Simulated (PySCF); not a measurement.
## Electronic absorption of cis-RuBr2(CO)4

cis-RuBr2(CO)4, C4Br2O4Ru (singlet state).
SMILES: `[O+]#[C-]->[Ru]([Br])([Br])(<-[C-]#[O+])(<-[C-]#[O+])<-[C-]#[O+]`

The calculation used TDDFT CAM-B3LYP/def2-SVPD, vertical, gas phase, core orbitals frozen in the response, def2 core potentials past Kr in PySCF 2.14.0, density-fitted response routines. Isolated species at its PBE0-D3(BJ)/def2-SVP geometry, gas phase. Spin–orbit coupling is left out.

Problem. Predict the UV-vis stick spectrum at this level.

Solution. 

| state | λ (nm) | E (eV) | f | symmetry | main configurations (H = HOMO, L = LUMO) |
| --- | --- | --- | --- | --- | --- |
| S1 | 326.1 | 3.80 | 0.0023 | B1 or B2 | H-1→L (69%), H→L+1 (18%) |
| S2 | 320.2 | 3.87 | 0.0001 | – | H→L (69%), H-1→L+1 (25%) |
| S3 | 317.1 | 3.91 | 0.0012 | – | H-2→L (78%), H-3→L+1 (15%) |
| S4 | 312.3 | 3.97 | 0.0000 | – | H-3→L (54%), H-2→L+1 (38%) |
| S5 | 282.2 | 4.39 | 0.0004 | – | H-1→L+1 (67%), H→L (26%) |
| S6 | 274.3 | 4.52 | 0.031 | B1 or B2 | H→L+1 (76%), H-1→L (13%) |
| S7 | 274.0 | 4.53 | 0.0000 | – | H-2→L+1 (55%), H-3→L (40%) |
| S8 | 270.0 | 4.59 | 0.0006 | – | H-3→L+1 (78%), H-2→L (16%) |
| S9 | 244.5 | 5.07 | 0.0000 | – | H-1→L+3 (51%), H-1→L+6 (28%), H-1→L (11%) |
| S10 | 240.3 | 5.16 | 0.0001 | – | H-1→L+2 (77%) |

Triplets (Tamm–Dancoff): T1 3.40 eV, H-1→L (71%), H→L+1 (13%); T2 3.54 eV, H→L (61%), H-1→L+1 (28%); T3 3.57 eV, H-2→L (70%), H-3→L+1 (18%); T4 3.66 eV, H-3→L (56%), H-2→L+1 (33%).

The lowest singlet comes at 326 nm (367 kJ/mol) in the ultraviolet; it is very weak; its leading configuration is HOMO-1→LUMO (69%). The strongest level in the table is S6 at 4.52 eV (274 nm, f = 0.031). S6/S7 lie within about 0.01 eV of each other. For S1 the Löwdin share of ruthenium is 16% in HOMO-1 and 18% in LUMO; for S6 the Löwdin share of ruthenium is at most 4% in HOMO and at most 13% in LUMO+1. Of the 10 states listed, 1 reaches f = 0.01 and 6 stay under 0.0005. Orbital energies (eV): HOMO-3 -9.10, HOMO-2 -8.94, HOMO-1 -8.89, HOMO -8.79, LUMO -1.65, LUMO+1 -1.47, LUMO+2 -0.67. Symmetry labels in C2v follow from the direction of the transition dipole and are given only for states with f of 0.002 or more; B1 and B2 swap with the choice of axes. Singlets were solved by full linear response, triplets in the Tamm–Dancoff approximation.

The TDDFT CAM-B3LYP/def2-SVPD run behind this (11 atoms in its input) took 3.2 min (wall time) on one thread of Arm Neoverse V1, with a peak memory of 1.8 GiB. The host was shared with other jobs, which can slow a run.
